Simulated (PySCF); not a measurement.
Choosing a molecule for a target property.

Species are written as SMILES; each is one conformer at its optimised geometry, gas phase, non-relativistic unless stated; the electronic structure was computed with PySCF and density fitting.

The conformers computed, where there is a choice (atom-mapped SMILES and torsion angles):
- `[F:1][C:2]([F:3])([Cl:4])[C:5]1=[CH:6][CH:7]=[CH:8][CH2:9]1`: F1–C2–C5–C6 136°
- `[CH3:1][O:2][CH2:3][C:4]1=[CH:5][SiH2:6][S:7]1`: C1–O2–C3–C4 -75°, O2–C3–C4–C5 -17°

Question: Wanted: static isotropic polarisability below 82 au (PBE0/def2-SVPD) and lowest singlet excitation below 4.6 eV (TDDFT PBE0/def2-SVPD), at GFN2-xTB geometries. Which candidate meets both?
A. `F[C@@H]1[SiH2]C=CS1`
B. `C1CC(=CC=1)C(F)(F)Cl`
C. `O=C=C(F)F`
D. `COCC1=C[SiH2]S1`

Answer: C. Computed values:
| species | static isotropic polarisability | lowest singlet excitation |
| --- | --- | --- |
| O=C=C(F)F | 28.8 au | 2.12 eV |
| F[C@@H]1[SiH2]C=CS1 | 79.5 au | 4.89 eV |
| C1CC(=CC=1)C(F)(F)Cl | 84.0 au | 4.78 eV |
| COCC1=C[SiH2]S1 | 96.9 au | 4.35 eV |

Question: Wanted: HOMO–LUMO gap above 5.6 eV (PBE0/def2-SVPD) and electronic spatial extent ⟨r²⟩ about the centre of nuclear charge above 800 bohr² (PBE0/def2-SVPD), at GFN2-xTB geometries. Which candidate meets both?
A. `F[Si@H]1C=CSC1`
B. `F[C@@H]1[SiH2]C=CS1`
C. `FC(F)(Cl)C1=CC=CC1`
D. `O=C=C(F)F`

Answer: A. Computed values:
| species | HOMO–LUMO gap | electronic spatial extent ⟨r²⟩ about the centre of nuclear charge |
| --- | --- | --- |
| O=C=C(F)F | 4.35 eV | 368 bohr² |
| FC(F)(Cl)C1=CC=CC1 | 5.44 eV | 1337 bohr² |
| F[Si@H]1C=CSC1 | 5.67 eV | 825 bohr² |
| F[C@@H]1[SiH2]C=CS1 | 5.87 eV | 775 bohr² |

Question: Wanted: smallest rotational constant below 1.5 GHz (GFN2-xTB) and HOMO energy above -6.9 eV (PBE0/def2-SVPD), at GFN2-xTB geometries. Which candidate meets both?
A. `O=C=C(F)F`
B. `FC(F)(Cl)C1=CC=CC1`
C. `F[C@@H]1[SiH2]C=CS1`
D. `F[Si@H]1C=CSC1`

Answer: D. Computed values:
| species | smallest rotational constant | HOMO energy |
| --- | --- | --- |
| FC(F)(Cl)C1=CC=CC1 | 0.904 GHz | -7.05 eV |
| F[Si@H]1C=CSC1 | 1.422 GHz | -6.54 eV |
| F[C@@H]1[SiH2]C=CS1 | 1.566 GHz | -6.67 eV |
| O=C=C(F)F | 2.859 GHz | -7.26 eV |

Run times: 5 timed runs behind this (TDDFT PBE0/def2-SVPD; inputs of 5 to 15 atoms) needed 3.5 to 71 s of wall time each (median 41 s), on one thread of various Arm Neoverse and Intel Xeon processors. The hosts were shared, so the times are rough.
